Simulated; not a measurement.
Species: Ac3+. Configuration: [Rn]. All-electron calculation, scalar-relativistic Kohn-Sham, PBE, spin-polarised, spherical densities, point nucleus. Program: a radial shooting solver on a logarithmic mesh with Libxc functionals.

Unscreened Slater integrals over Kohn-Sham orbitals (eV). They are taken over the spin-up orbitals.

integral,value
"F0(6p,6p)",12.734
"F2(6p,6p)",7.0074
"F0(6p,6s)",13.819
"G1(6p,6s)",8.7180
"F0(6p,5d)",15.469
"F2(6p,5d)",5.2273
"G1(6p,5d)",1.6403
"G3(6p,5d)",1.5405
"F0(6s,6s)",15.401
"F0(6s,5d)",18.096
"G2(6s,5d)",3.2775
"F0(5d,5d)",25.493
"F2(5d,5d)",13.523
"F4(5d,5d)",9.1843

Time and hardware: the calculation behind this took 0.36 s on one thread (processor not recorded).
